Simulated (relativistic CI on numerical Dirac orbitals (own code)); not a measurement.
One change at a time: Cn111+

Base calculation: Dirac-Coulomb-Breit CI, KLI orbitals optimised for each configuration, model QED (radiative potential, 1s self-energy scaled to tabulated hydrogen-like ionisation energies up to Z = 110 and extrapolated).

Configurations in the expansion: 1s, 2s, 2p, 3s, 3p, 3d, 4s, 4p, 4d, 4f, 5s, 5p, 5d, 5f, 5g, 6s, 6p, 6d. Levels of other configurations are missing.

The lowest level and the first level of each name with at least 55 % of one term (blank where a level has no safe partner in the second run):

| Level | Base (eV) | Shift (eV) |
| --- | --- | --- |
| 1s 2S_1/2 | 0 | 0 |
| 2p 2P°_1/2 | 157089 | -29124 |
| 2s 2S_1/2 | 157477 | -29507 |
| 2p 2P°_3/2 | 169731 | -41765 |
| 3p 2P°_1/2 | 190434 | -38764 |
| 3s 2S_1/2 | 190546 | -38875 |
| 3d 2D_3/2 | 194192 | -42523 |
| 3p 2P°_3/2 | 194200 | -42531 |
| 3d 2D_5/2 | 194990 | -43320 |
| 4p 2P°_1/2 | 201490 | -41524 |
| 4s 2S_1/2 | 201535 | -41568 |
| 4d 2D_3/2 | 203039 | -43073 |
| 4p 2P°_3/2 | 203042 | -43076 |
| 4f 2F°_5/2 | 203379 | -43413 |
| 4d 2D_5/2 | 203380 | -43414 |
| 4f 2F°_7/2 | 203536 | -43570 |
| 5p 2P°_1/2 | 206365 | -42559 |
| 5s 2S_1/2 | 206388 | -42581 |
| 5d 2D_3/2 | 207141 | -43335 |
| 5p 2P°_3/2 | 207143 | -43337 |
| 5f 2F°_5/2 | 207316 | -43510 |
| 5d 2D_5/2 | 207316 | -43510 |

Question: One thing was changed in a second run, which moved the levels as shown. Which?
A. configuration mixing switched off
B. QED terms removed
C. Breit term removed
D. non-relativistic limit

Answer: D. Non-relativistic limit. Without relativity the fine structure collapses and s electrons lose their extra binding.

Timing: of two timed runs behind this, the shorter took 0.16 s of wall time and the longer 0.98 s, on one thread (processor not recorded).
